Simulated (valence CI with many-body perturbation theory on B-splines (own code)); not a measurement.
## E1 transitions of Hs5+

Computed by valence CI with perturbative core correlation (CI+MBPT): three valence electrons over a frozen Dirac-Fock core [Rn] 5f14, radial functions for each j: 9 s, 9 p, 10 d, 8 f, 5 g, 3 h, 1 i, with the one-electron correlation potential Σ1 (screened to all orders), the two-electron term Σ2, the three-electron term Σ3, Breit, model QED; selected single and double excitations, second order for the rest, scaled by the run's own slope (own B-spline code, finite nucleus).

No measured levels were compared; by estimate terms of the open shell hold to 2 to 4 % of their energy, and close levels can change places; different configurations can be misplaced against each other by 1,000 to 8,000 cm⁻¹. Core correlation moves these levels by up to 19000 cm⁻¹, and in measured spectra 5 to 20 % of such shifts remained as error; rates that hang on mixing are uncertain with them.

Lines 1 to 50 of 239 in falling wavelength, among levels below 197910 cm⁻¹, chosen from the strongest by gf and those to the six lowest levels. Wavelengths and rates use the calculated energies, so an error of 2000 cm⁻¹ moves a line at 158.6 nm by 3.2 % and its rate by three times that or more. Electric multipoles are in the length gauge, E1 and E2 with the static RPA response of the core. Weak lines are less certain than strong ones. Lines between different terms over intervals too small for the method are left out, as are lines whose strength nearly cancels. Where a level lies close to another of its J and parity, the split of strength between their lines is uncertain. The highest levels of a list are the least certain.

Levels are named by their leading jj configuration (3d3/2^4 stands for four electrons in 3d with j = 3/2), which in mixed levels can hold well under half, so a name can repeat and another be missing. Letters in brackets count levels of one name in rising energy.

```
λ vac (nm)                          Upper                       Lower   A (s⁻¹)  log gf  Branch %
     158.6          (6d5/2^2 7p1/2) J=5/2          (6d5/2^2 7s) J=3/2  1.33e+08   -0.52       3.8
     155.5  (6d3/2 6d5/2 7p1/2) J=3/2 [b]      (6d3/2 6d5/2 7s) J=1/2  1.12e+08   -0.79       2.8
     153.2         (6d3/2 7s 7p1/2) J=5/2          (6d3/2 7s^2) J=3/2  1.25e+08   -0.58       2.2
     150.8  (6d3/2 6d5/2 7p1/2) J=7/2 [a]  (6d3/2 6d5/2 7s) J=5/2 [b]  9.43e+07   -0.59       4.3
     150.1     (6d3/2 7s 7p1/2) J=3/2 [b]          (6d3/2 7s^2) J=3/2  1.01e+08   -0.87       2.0
     148.6      (6d3/2 6d5/2 7p1/2) J=9/2  (6d3/2 6d5/2 7s) J=7/2 [b]  2.52e+08   -0.08       9.1
     145.0  (6d3/2 6d5/2 7p1/2) J=5/2 [b]  (6d3/2 6d5/2 7s) J=3/2 [b]  1.30e+08   -0.61       3.3
     144.3          (6d5/2^2 7p1/2) J=7/2          (6d5/2^2 7s) J=7/2  1.61e+08   -0.40       3.8
     143.2  (6d3/2 6d5/2 7p1/2) J=7/2 [a]  (6d3/2 6d5/2 7s) J=5/2 [a]  1.04e+08   -0.59       4.7
     141.8          (6d3/2^2 7p1/2) J=5/2   (6d3/2 6d5/2^2) J=3/2 [a]  1.61e+08   -0.53      12.3
     141.7  (6d3/2 6d5/2 7p1/2) J=7/2 [b]  (6d3/2 6d5/2 7s) J=7/2 [b]  2.09e+08   -0.30       5.0
     141.4  (6d3/2 6d5/2 7p1/2) J=5/2 [a]  (6d3/2 6d5/2 7s) J=5/2 [a]  1.44e+08   -0.59       4.7
     140.5          (6d5/2^2 7p1/2) J=9/2          (6d5/2^2 7s) J=7/2  3.24e+08   -0.02       9.1
     139.7          (6d3/2^2 7p1/2) J=5/2          (6d3/2^2 7s) J=5/2  2.07e+08   -0.44      15.8
     138.6          (6d5/2^2 7p1/2) J=1/2          (6d5/2^2 7s) J=1/2  5.81e+08   -0.48      10.4
     138.2          (6d5/2^2 7p1/2) J=5/2          (6d5/2^2 7s) J=5/2  7.62e+07   -0.88       2.2
     137.8  (6d3/2 6d5/2 7p1/2) J=3/2 [a]  (6d3/2 6d5/2 7s) J=5/2 [b]  1.67e+08   -0.72       5.4
     137.3  (6d3/2 6d5/2 7p1/2) J=3/2 [b]  (6d3/2 6d5/2 7s) J=3/2 [b]  1.12e+08   -0.90       2.8
     135.5          (6d3/2^2 7p1/2) J=1/2          (6d3/2^2 7s) J=1/2  6.63e+08   -0.44      18.8
     134.6  (6d3/2 6d5/2 7p1/2) J=3/2 [a]  (6d3/2 6d5/2 7s) J=3/2 [a]  1.39e+08   -0.82       4.5
     132.9          (6d3/2^2 7p1/2) J=5/2          (6d3/2^2 7s) J=3/2  3.19e+08   -0.29      24.3
     132.5          (6d5/2^2 7p1/2) J=3/2          (6d5/2^2 7s) J=5/2  4.24e+08   -0.35       9.5
     131.4  (6d3/2 6d5/2 7p1/2) J=3/2 [a]  (6d3/2 6d5/2 7s) J=5/2 [a]  3.13e+08   -0.49      10.1
     131.2      (6d3/2 6d5/2 7p1/2) J=9/2      (6d3/2 6d5/2 7s) J=9/2  3.76e+08   -0.01      13.7
     131.0  (6d3/2 6d5/2 7p1/2) J=5/2 [b]  (6d3/2 6d5/2 7s) J=5/2 [b]  9.96e+07   -0.81       2.5
     130.6  (6d3/2 6d5/2 7p1/2) J=7/2 [a]  (6d3/2 6d5/2 7s) J=7/2 [a]  3.82e+08   -0.11      17.4
     130.2      (6d3/2 6d5/2 7p1/2) J=1/2  (6d3/2 6d5/2 7s) J=3/2 [a]  5.48e+08   -0.56      15.7
     129.9          (6d5/2^2 7p1/2) J=7/2          (6d5/2^2 7s) J=9/2  5.66e+08    0.06      13.4
     129.4          (6d3/2^2 7p3/2) J=5/2          (6d5/2^2 7s) J=5/2  1.50e+08   -0.65       1.9
     129.1  (6d3/2 6d5/2 7p1/2) J=5/2 [a]  (6d3/2 6d5/2 7s) J=7/2 [a]  4.97e+08   -0.13      16.4
     128.1  (6d3/2 6d5/2 7p1/2) J=5/2 [b]  (6d3/2 6d5/2 7s) J=3/2 [a]  1.53e+08   -0.65       3.9
     126.8          (6d5/2^2 7p1/2) J=9/2          (6d5/2^2 7s) J=9/2  4.49e+08    0.03      12.7
     125.8  (6d3/2 6d5/2 7p1/2) J=7/2 [b]      (6d3/2 6d5/2 7s) J=9/2  6.02e+08    0.06      14.4
     125.4          (6d3/2^2 7p1/2) J=3/2          (6d3/2^2 7s) J=5/2  4.85e+08   -0.34      13.1
     125.2  (6d3/2 6d5/2 7p1/2) J=5/2 [b]  (6d3/2 6d5/2 7s) J=5/2 [a]  1.37e+08   -0.71       3.5
     122.0  (6d3/2 6d5/2 7p1/2) J=3/2 [b]  (6d3/2 6d5/2 7s) J=3/2 [a]  4.46e+08   -0.40      11.1
     116.8  (6d3/2 6d5/2 7p1/2) J=7/2 [a]   (6d3/2 6d5/2^2) J=5/2 [b]  2.13e+08   -0.46       9.7
     116.1      (6d3/2 6d5/2 7p1/2) J=9/2  (6d3/2 6d5/2 7s) J=7/2 [a]  1.13e+08   -0.64       4.1
     115.6  (6d3/2 6d5/2 7p1/2) J=5/2 [a]   (6d3/2 6d5/2^2) J=5/2 [b]  1.44e+08   -0.76       4.8
     115.5          (6d5/2^2 7p1/2) J=7/2  (6d3/2 6d5/2 7s) J=7/2 [b]  9.50e+07   -0.82       2.2
     115.4  (6d3/2 6d5/2 7p1/2) J=5/2 [b]  (6d3/2 6d5/2 7s) J=7/2 [a]  1.98e+08   -0.63       5.0
     114.7          (6d5/2^2 7p1/2) J=5/2             (6d5/2^3) J=5/2  1.33e+08   -0.80       3.8
     113.5      (6d3/2 6d5/2 7p1/2) J=9/2             (6d5/2^3) J=9/2  8.36e+07   -0.79       3.0
     113.1          (6d5/2^2 7p1/2) J=9/2  (6d3/2 6d5/2 7s) J=7/2 [b]  7.36e+07   -0.85       2.1
     107.6      (6d3/2 6d5/2 7p3/2) J=9/2          (6d5/2^2 7s) J=7/2  7.63e+07   -0.88       1.1
     107.2          (6d3/2^2 7p3/2) J=5/2  (6d3/2 6d5/2 7s) J=3/2 [b]  1.26e+08   -0.88       1.6
     106.3          (6d3/2^2 7p1/2) J=5/2       (6d3/2^2 6d5/2) J=7/2  4.72e+06   -2.32       0.4
     104.7          (6d5/2^2 7p1/2) J=7/2      (6d3/2 6d5/2 7s) J=9/2  1.46e+08   -0.72       3.5
     104.1          (6d3/2^2 7p1/2) J=5/2       (6d3/2^2 6d5/2) J=3/2  2.81e+07   -1.56       2.1
     102.7          (6d5/2^2 7p1/2) J=9/2      (6d3/2 6d5/2 7s) J=9/2  8.75e+07   -0.86       2.5
```

Time and hardware: the run behind this took 4.3 min on one thread of Intel Xeon at 2.3 GHz. The host was shared with other jobs.
